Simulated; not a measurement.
The radium ion Ra+, 87 electrons, occupied as [Rn] 7s1 (the NIST ground configuration).

All-electron calculation, scalar-relativistic Kohn-Sham, PBE, spin-polarised, spherical densities, finite nucleus; open shells are filled with parallel spins first (spin-orbit coupling, left out, can overturn this in heavy ions); Fermi nuclear charge, rms radius 5.7211 fm. Program: a radial shooting solver on a logarithmic mesh with Libxc functionals.

Energy parts (hartree):
| part | energy |
|---|---|
| total | -24962.7545 |
| kinetic | 28827.5558 |
| electron-nucleus | -62737.4731 |
| Hartree | 9383.1480 |
| exchange-correlation | -435.9852 |

Orbitals (lengths in bohr, moments of r in powers of bohr):
| orbital | occ. | eigenvalue (hartree) | <r^2> | <r> | <r^4> |
|---|---|---|---|---|---|
| 1s up | 1 | -3826.554 | 0.0002963 | 0.01457 | 2.475e-07 |
| 1s down | 1 | -3826.554 | 0.0002963 | 0.01457 | 2.475e-07 |
| 2s up | 1 | -703.4931 | 0.004453 | 0.06121 | 0.00003462 |
| 2s down | 1 | -703.4930 | 0.004453 | 0.06121 | 0.00003462 |
| 2p up | 3 | -593.1209 | 0.003896 | 0.05640 | 0.00003024 |
| 2p down | 3 | -593.1208 | 0.003896 | 0.05640 | 0.00003024 |
| 3s up | 1 | -174.6732 | 0.02853 | 0.1579 | 0.001227 |
| 3s down | 1 | -174.6731 | 0.02853 | 0.1579 | 0.001227 |
| 3p up | 3 | -143.6475 | 0.03012 | 0.1611 | 0.001420 |
| 3p down | 3 | -143.6473 | 0.03012 | 0.1611 | 0.001420 |
| 3d up | 5 | -114.7908 | 0.02502 | 0.1463 | 0.001092 |
| 3d down | 5 | -114.7907 | 0.02502 | 0.1463 | 0.001092 |
| 4s up | 1 | -43.01081 | 0.1334 | 0.3439 | 0.02552 |
| 4s down | 1 | -43.01061 | 0.1334 | 0.3439 | 0.02552 |
| 4p up | 3 | -32.85362 | 0.1543 | 0.3687 | 0.03484 |
| 4p down | 3 | -32.85340 | 0.1543 | 0.3687 | 0.03484 |
| 4d up | 5 | -21.97903 | 0.1700 | 0.3842 | 0.04480 |
| 4d down | 5 | -21.97878 | 0.1700 | 0.3842 | 0.04480 |
| 4f up | 7 | -10.22596 | 0.1772 | 0.3877 | 0.05758 |
| 4f down | 7 | -10.22569 | 0.1772 | 0.3877 | 0.05758 |
| 5s up | 1 | -9.10932 | 0.5986 | 0.7318 | 0.5055 |
| 5s down | 1 | -9.10888 | 0.5986 | 0.7318 | 0.5055 |
| 5p up | 3 | -6.07660 | 0.7652 | 0.8255 | 0.8442 |
| 5p down | 3 | -6.07601 | 0.7651 | 0.8255 | 0.8440 |
| 5d up | 5 | -2.75348 | 1.129 | 0.9956 | 1.975 |
| 5d down | 5 | -2.75246 | 1.129 | 0.9955 | 1.974 |
| 6s up | 1 | -1.49230 | 3.137 | 1.675 | 14.28 |
| 6s down | 1 | -1.48981 | 3.125 | 1.672 | 14.14 |
| 6p up | 3 | -0.81790 | 4.920 | 2.089 | 36.72 |
| 6p down | 3 | -0.81216 | 4.852 | 2.076 | 35.48 |
| 7s up | 1 | -0.29318 | 20.46 | 4.279 | 610.6 |
| 7s down | 0 | -0.26559 | 19.47 | 4.177 | 550.6 |

The highest occupied level is 7s up at -7.978 eV. Spin moment in Bohr magnetons: 1. Summed over all electrons, <r^2> = 79.01 bohr^2, which gives a Langevin (diamagnetic) susceptibility term of -62.6 x 10^-6 cm^3/mol. The spin density at the nucleus is 106.6 e/bohr^3 (1s 0.4, 2s 0.1, 3s 0.0, 4s 0.0, 5s 0.0, 6s -1.7, 7s 107.9). The density falls to 0.001 e/bohr^3 at r = 4.77 bohr. The electron density at the nucleus is 4.848e+06 e/bohr^3 (large components only).

Cost: the run behind this took 0.41 s of wall time on one thread (processor not recorded).
